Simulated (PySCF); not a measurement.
**Finite-field polarisability of Bi²⁺ (bismuth, charge +2)**

[Xe] 4f14 5d10 6s2 6p1, 2P determinant. All numbers are calculated (PySCF 2.14, scalar relativity by spin-free X2C-1e, in ANO-RCC-VTZP). Frozen: [Xe] 4f14 5d10. Energy changes in a uniform field (μhartree):

```tsv
axis	F (au)	HF	MP2	CCSD	CCSD(T)
x	0.0036	-101.383	-100.568	-100.339	-100.331
x	0.0072	-405.541	-402.281	-401.368	-401.334
y	0.0034	-101.373	-101.151	-101.290	-101.299
y	0.0068	-405.620	-404.733	-405.288	-405.322
```

By symmetry the remaining axis equals x.

(1) Derive α along x at CCSD(T) from the two fields.

(2) And the mean polarisability at each level?

Spin-orbit coupling, absent here, splits the open shell strongly.

The basis has no added diffuse functions, which lowers α.

Answers

(1) With ΔE = −αF²/2 − γF⁴/24, α = −(16 ΔE(F) − ΔE(2F))/(6F²) = 15.48 bohr³.

(2) The components xx, yy, zz at CCSD(T) are 15.48, 17.52, 15.48, the third axis being equal by symmetry to one of the two computed. Means: HF 16.28, MP2 16.18, CCSD 16.16, CCSD(T) 16.16 bohr³.
